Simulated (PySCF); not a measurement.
**Ionisation energy of Sg⁶⁵⁺ by level of theory**

Sg⁶⁵⁺ [Kr] 4d5 (6S) → Sg⁶⁶⁺ [Kr] 4d4 (5D), as a difference of total energies. Computed with PySCF 2.14 in an even-tempered Gaussian basis (17 s from 11 bohr⁻², ratio 2.5; 14 p from 14 bohr⁻², ratio 2.5; 8 d from 14 bohr⁻², ratio 2.5; 4 f from 61 bohr⁻², ratio 2.7; 3 g from 92 bohr⁻², ratio 2.7), with scalar relativity by spin-free X2C-1e. Correlated levels: outer shells: [Ar] 3d10 frozen; virtual orbitals above 40 to 60 times the deepest correlated orbital energy dropped. The calculations carry no spin-orbit coupling.

| method | ionisation energy (eV) |
| --- | --- |
| UHF | 4603.7 |
| LDA | 4602.4 |
| PBE | 4602.7 |
| PBE0 | 4603.4 |
| r2SCAN | 4604.3 |
| M06 | 4604.3 |
| TPSS | 4602.3 |
| MP2 (outer shells) | 4603.5 |
| SCS-MP2 (outer shells) | 4603.3 |

Spin-orbit coupling is strong in these open shells (close to jj coupling). The scalar numbers leave it out and a first-order estimate fails, so it can dominate the gap to the real levels.

Breit and QED terms and the two-electron picture change are absent.

For comparison: 4540 ± 30 eV (theoretical estimate listed by NIST; NIST Atomic Spectra Database, ionization energies).
